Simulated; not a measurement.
Here is a job for the program.
Input:
```yaml
crystal:
  periodic: [false, false, false]
  atoms:
    - {symbol: I, position_ang: [-1.93127252, -1.33453319, -0.03701836]}
    - {symbol: Si, position_ang: [0.01593701, -0.00484828, 0.77588505]}
    - {symbol: I, position_ang: [2.11920502, -1.00358043, -0.11814888]}
    - {symbol: I, position_ang: [-0.19214227, 2.33939430, -0.04978353]}
basis:
  gaussian:
    orbitals: def2-SVP
hamiltonian:
  xc: {name: wB97X-V}
magnetization: {spin_polarized: true, initial_magnetization: 1}
```

Problem. What is the computed number of basis functions (WB97X-V/def2-SVP)?

Solution. 96

Problem. Estimate the total energy that WB97X-V/def2-SVP returns for this input.

Solution. -1182.4910 Eh

Problem. Estimate the <S^2> that WB97X-V/def2-SVP returns for this input.

Solution. 0.758

Problem. Roughly what does it cost on one core?

Solution. around 23 core-seconds (rough).
